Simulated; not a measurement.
Basis-set extrapolation for C2H4F2Si (`FC1(F)C[SiH2]1`) (PBE0-D4/def2-TZVP geometry, frozen core, the Gaussian-basis code of the program). Multiplicity 1, RHF reference.

|  | def2-TZVPP | def2-QZVPP |
| --- | --- | --- |
| HF | -565.935655 | -565.956791 |
| MP2 correlation | -0.944096 | -1.023000 |
| CCSD(T) correlation | -1.010161 | not run |

Energies in hartree. Use E(X) = E(∞) + A·exp(−7.88·√X) for Hartree–Fock and E(X) = E(∞) + B·X^(−2.97) for correlation, with X = 3 and 4, and add CCSD(T) minus MP2 of the smaller set to the MP2 limit.

Question: What is the CCSD(T) energy at the basis-set limit?

Answer: HF limit: -565.956791 + (-0.021136) × 0.13774 = -565.95970. MP2 limit: -1.023000 + (-0.078904) × 0.74074 = -1.08145. Higher-order term: -1.010161 − (-0.944096) = -0.06607. Total: -567.10722 hartree, 101.3 kcal/mol below CCSD(T)/def2-TZVPP.

Wall times of runs on this molecule (9 atoms): PBE0-D4/def2-TZVPP single point, 4.2 s; CCSD(T)/def2-TZVPP single point, 3.2 min. They ran on 2 threads of Arm Neoverse V2. The hosts were shared with other jobs. The program was a development build.
